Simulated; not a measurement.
Species: No5+. Configuration: [Rn] 5f11. All-electron calculation, Dirac Kohn-Sham, BLYP, spin-unpolarised, spherical densities, point nucleus; open shells fill j = l - 1/2 first. Program: a radial shooting solver on a logarithmic mesh with Libxc functionals.

Unscreened Slater integrals over Kohn-Sham orbitals (eV). Large and small components are both included.

\begin{tabular}{lr}
integral & value \\ \hline
F0(5f7/2,5f7/2) & 25.621 \\
F2(5f7/2,5f7/2) & 12.888 \\
F4(5f7/2,5f7/2) & 8.4869 \\
F6(5f7/2,5f7/2) & 6.2599 \\
F0(5f7/2,5f5/2) & 25.926 \\
F2(5f7/2,5f5/2) & 13.040 \\
F4(5f7/2,5f5/2) & 8.5895 \\
G2(5f7/2,5f5/2) & 13.015 \\
G4(5f7/2,5f5/2) & 8.5758 \\
G6(5f7/2,5f5/2) & 6.3274 \\
F0(5f7/2,6p3/2) & 19.016 \\
F2(5f7/2,6p3/2) & 7.9631 \\
G2(5f7/2,6p3/2) & 4.4447 \\
G4(5f7/2,6p3/2) & 3.4196 \\
F0(5f7/2,6p1/2) & 21.378 \\
G4(5f7/2,6p1/2) & 5.0459 \\
F0(5f5/2,5f5/2) & 26.242 \\
F2(5f5/2,5f5/2) & 13.208 \\
F4(5f5/2,5f5/2) & 8.7058 \\
F0(5f5/2,6p3/2) & 19.120 \\
F2(5f5/2,6p3/2) & 7.8611 \\
G2(5f5/2,6p3/2) & 4.2184 \\
G4(5f5/2,6p3/2) & 3.2724 \\
F0(5f5/2,6p1/2) & 21.531 \\
G2(5f5/2,6p1/2) & 6.5877 \\
F0(6p3/2,6p3/2) & 16.447 \\
F2(6p3/2,6p3/2) & 9.0681 \\
F0(6p3/2,6p1/2) & 17.623 \\
G2(6p3/2,6p1/2) & 8.7958 \\
F0(6p1/2,6p1/2) & 19.257 \\
\end{tabular}

Timing: the run behind this took 0.2 s of wall time on one thread (processor not recorded).
